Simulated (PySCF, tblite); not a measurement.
Isomers of C6H11ClO2Si, one GFN2-xTB conformer each. Single-point energies are computed at PBE0/pcSseg-1 (PySCF, gas phase, no added dispersion term), electronic only.

Task: Rank them by PBE0/pcSseg-1 energy, lowest first (kcal/mol).
A. `[CH3:1][CH2:2][O:3][C:4](=[O:5])/[C:6]([Cl:7])=[CH:8]/[SiH2:9][CH3:10]` with C1–C2–O3–C4 -81°, C2–O3–C4–O5 -3°, O3–C4–C6–Cl7 2°, C6–C8–Si9–C10 -177°
B. `[CH3:1][C:2](=[O:3])[O:4][Si@@H:5]([Cl:6])[CH2:7][CH:8]1[CH2:9][CH2:10]1` with C1–C2–O4–Si5 179°, C2–O4–Si5–Cl6 -177°, O4–Si5–C7–C8 -50°, Si5–C7–C8–C9 155°
C. `[CH3:1][O:2]/[C:3]([CH3:4])=[C:5](/[CH:6]=[O:7])[CH2:8][SiH2:9][Cl:10]` with C1–O2–C3–C4 13°, C3–C5–C6–O7 -177°, C3–C5–C8–Si9 51°, C5–C8–Si9–Cl10 21°
D. `[CH3:1][C:2](=[O:3])[C@@H:4]1[CH2:5][C@@:6]1([Cl:7])[CH2:8][O:9][SiH3:10]` with C1–C2–C4–C5 179°, C5–C6–C8–O9 129°, C6–C8–O9–Si10 164°
E. `[CH3:1][C:2]([CH3:3])=[C:4]([CH:5]=[O:6])[O:7][CH2:8][SiH2:9][Cl:10]` with C2–C4–C5–O6 -6°, C2–C4–O7–C8 111°, C4–O7–C8–Si9 -176°, O7–C8–Si9–Cl10 67°

Result: B (0.0), C (46.5), E (56.7), A (57.3), D (67.1).

As drawn, the lowest has a C(=O)–O unit and an Si–C bond, which the highest lacks. Neighbours under 2.5 kcal/mol apart (CC(C)=C(C=O)OC[SiH2]Cl and CCOC(=O)/C(Cl)=C/[SiH2]C) can change places with a better method, another conformer or zero-point energy. GFN2-xTB itself gives, in the same order: 0.0, 45.1, 51.5, 63.9, 35.9. Both levels put the same isomer lowest; measured from each level's own lowest isomer, the values differ by up to 31.2 kcal/mol (CC(=O)[C@@H]1C[C@@]1(Cl)CO[SiH3]: 35.9 against 67.1).

Task: Which frontier levels, dipoles and rotational constants go with these structures?

Result: 
```
                          SMILES  HOMO (eV, PBE0/pcSseg-1)  LUMO (eV)  dipole (D)        A, B, C (MHz)
        CC(=O)O[Si@@H](Cl)CC1CC1                     -7.86      -0.08        1.01  923.1, 909.9, 555.1
        CO/C(C)=C(/C=O)C[SiH2]Cl                     -6.79      -1.27        5.71   1061, 876.9, 622.6
          CC(C)=C(C=O)OC[SiH2]Cl                     -7.14      -1.65        1.70   1771, 479.1, 387.9
        CCOC(=O)/C(Cl)=C/[SiH2]C                     -7.71      -1.80        0.53   2044, 442.6, 381.9
CC(=O)[C@@H]1C[C@@]1(Cl)CO[SiH3]                     -7.35      -0.55        4.10   1466, 584.4, 518.1
```

Task: What happens when harmonic zero-point energies from GFN2-xTB frequencies are added?

Result: 
| SMILES | ZPE (kcal/mol) | electronic (kcal/mol) | with ZPE (kcal/mol) |
| --- | --- | --- | --- |
| CC(=O)O[Si@@H](Cl)CC1CC1 | 100.1 | 0.0 | 0.0 |
| CO/C(C)=C(/C=O)C[SiH2]Cl | 97.4 | 46.5 | 43.8 |
| CC(C)=C(C=O)OC[SiH2]Cl | 96.6 | 56.7 | 53.2 |
| CCOC(=O)/C(Cl)=C/[SiH2]C | 96.8 | 57.3 | 54.0 |
| CC(=O)[C@@H]1C[C@@]1(Cl)CO[SiH3] | 96.0 | 67.1 | 63.1 |

The zero-point energies span 4.1 kcal/mol. The order is unchanged.

Wall times with 21 atoms in the input: PBE0/pcSseg-1 NMR shielding in PySCF (5 runs), 58 s to 2 min each. They ran on one thread of various Arm Neoverse processors. The times give a sense of scale. The hosts were shared, so the times are rough.
